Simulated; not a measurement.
`CSC=O` + `FB[SiH3]` → `O=CB(F)[SiH3]` + CH₃SH  (formal exchange of groups at a C–S bond)

Computed with an electronic-structure code on PBE0-D4/def2-TZVP structures; ΔE is electronic, products minus reactants. CCSD(T)/CBS adds triple-zeta CCSD(T) − MP2 to the extrapolated MP2 energy (def2 sets, frozen cores). This one scheme is used for every species. DFT in def2-TZVPP. B3LYP here is the variant with VWN-RPA as its local correlation; programs differ in this. HSE06 is defined as in plane-wave codes. Each species was taken in one conformer, which may not be the lowest.

`CSC=O`:

Cartesian coordinates in Å:
```
C -0.417 -1.001 0.494
S 0.074 -0.381 -1.118
C 0.531 1.250 -0.674
O 0.486 1.712 0.432
H 0.424 -0.954 1.184
H -0.729 -2.035 0.354
H -1.244 -0.411 0.886
H 0.875 1.819 -1.557
```

`FB[SiH3]`:

```xyz
7

F     1.537    1.040    1.163
B     1.152    0.270    0.161
Si   -0.811   -0.196   -0.111
H     2.024   -0.125   -0.569
H    -0.952   -1.677   -0.180
H    -1.250    0.359   -1.423
H    -1.700    0.330    0.959
```

`O=CB(F)[SiH3]`:

Cartesian coordinates in Å:
```
O -1.158 1.236 1.379
C -0.053 0.780 1.565
B 0.648 -0.141 0.447
F 1.825 -0.651 0.766
Si -0.258 -0.494 -1.341
H 0.479 0.997 2.522
H 0.604 -1.320 -2.227
H -0.548 0.802 -2.010
H -1.540 -1.210 -1.103
```

CH₃SH:

Cartesian coordinates in Å:
```
C 0.410 0.150 0.225
S -0.559 -0.503 -1.152
H 0.087 1.153 0.501
H 1.441 0.202 -0.127
H 0.372 -0.512 1.090
H -1.751 -0.489 -0.536
```

```csv
level,ΔE (kJ/mol),difference from CCSD(T)/CBS
LDA (SPW92),54.8,26.0
PBE-D4,48.6,19.8
revPBE-D4,48.9,20.1
BLYP-D4,44.5,15.7
r2SCAN-D4,49.1,20.3
B97M-V,42.7,13.9
PBE0-D4,39.8,11.0
r2SCANh-D4,45.7,16.9
r2SCAN0-D4,41.3,12.5
HSE06-D4,40.1,11.3
BHLYP-D4,29.0,0.2
CAM-B3LYP-D4,31.5,2.7
ωB97X-V,30.9,2.1
ωB97M-V,29.9,1.1
B2PLYP,36.2,7.4
PBE,48.2,19.4
revPBE,46.0,17.2
BLYP,43.0,14.2
r2SCAN,49.1,20.3
PBE0,39.6,10.8
B3LYP,36.8,8.0
r2SCAN0,41.3,12.5
HSE06,40.0,11.2
BHLYP,28.7,-0.1
CAM-B3LYP,31.4,2.6
LC-ωPBE,29.5,0.7
RPA@PBE/def2-TZVPP,22.9,-5.9
HF/def2-SVP,8.9,-19.9
MP2/def2-SVP,29.4,0.6
CCSD/def2-SVP,16.7,-12.1
CCSD(T)/def2-SVP,21.4,-7.4
HF/def2-TZVPP,17.2,-11.6
MP2/def2-TZVPP,36.0,7.2
CCSD/def2-TZVPP,21.7,-7.1
CCSD(T)/def2-TZVPP,27.1,-1.7
HF/def2-QZVPP,17.4,-11.4
MP2/def2-QZVPP,37.1,8.3
SCS-MP2/def2-QZVPP,30.3,1.5
MP2/CBS(def2),37.8,9.0
CCSD/CBS(def2),23.5,-5.3
CCSD(T)/CBS,28.8,0
```

Largest T1 diagnostic among the species: 0.016.

From r2SCAN to r2SCAN0 (25 % exact exchange), in def2-TZVPP and without D4, ΔE moves by −7.8 kJ/mol. At CCSD(T), def2-SVP lies −7.4 kJ/mol from the extrapolated value and def2-TZVPP −1.7 kJ/mol.

CCSD(T)/CBS has its own doubt, a few kJ/mol and more with outer-core shells, so smaller differences from it don't rank the levels.

Wall-clock times of runs on species here (6 to 9 atoms): HSE06-D4/def2-TZVPP single point, 1.4 s on 2 threads; PBE-D4/def2-TZVPP single point (4 runs), 0.4 to 4.8 s each on 2 to 4 threads; LC-wPBE/def2-TZVPP single point (3 runs), 0.4 to 6 s each on 2 to 4 threads; r2SCANh-D4/def2-TZVPP single point (4 runs), 0.65 to 7 s each on 2 to 4 threads; CCSD(T)/def2-QZVPP single point, 14 s on 4 threads; PBE0-D4/def2-TZVP vibrational analysis (4 runs), 7.5 s to 3.7 min each on 2 to 4 threads. They ran on various Arm Neoverse and Intel Xeon processors (where recorded). Some hosts were shared, so the times are rough. The program was a development build.
